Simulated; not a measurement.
Consider the isomerisation: `S[SiH2][CH2][GaH2]` → `[CH3][GaH][SiH2]S`.

Calculated with an electronic-structure code (gas phase, PBE0-D4/def2-TZVP geometries, no zero-point term in ΔE). CCSD(T)/CBS adds triple-zeta CCSD(T) − MP2 to the extrapolated MP2 energy (def2 sets, frozen cores). For Ga outer-core shells are correlated without core-valence functions, which leaves a few kJ/mol of doubt a bond. Scalar relativity is left out up to krypton. Each species was taken in one conformer, which may not be the lowest. Close contacts that the SMILES don't draw, and that count in the energies: S···Ga 2.84 Å in `[CH3][GaH][SiH2]S`.

| species | CCSD(T)/CBS(def2) energy (Eh) |
| --- | --- |
| `S[SiH2][CH2][GaH2]` | -2653.07874 |
| `[CH3][GaH][SiH2]S` | -2653.07883 |

(1) Work out ΔE.

Largest T1 diagnostic among the species: 0.013.

## Answers

(1) ΔE = (-2653.07883) − (-2653.07874) = -0.00009 Eh = -0.2 kJ/mol.

From PBE to PBE0 (25 % exact exchange), in def2-TZVPP and without D4, ΔE moves by +8.2 kJ/mol. In def2-TZVPP, CCSD(T) changes the Hartree–Fock value by −23.2 kJ/mol (the triples alone add −3.9 kJ/mol) and MP2 changes it by −19.3 kJ/mol.

Wall-clock times of runs on species here (11 atoms): PBE0-D4/def2-TZVPP single point (2 runs), 1.6 to 3.3 s each; CCSD(T)/def2-TZVPP single point (2 runs), 53 s to 2.3 min each. They ran on 4 threads of AMD EPYC 9R45 or Arm Neoverse V2. The hosts were shared with other jobs. The program was a development build.
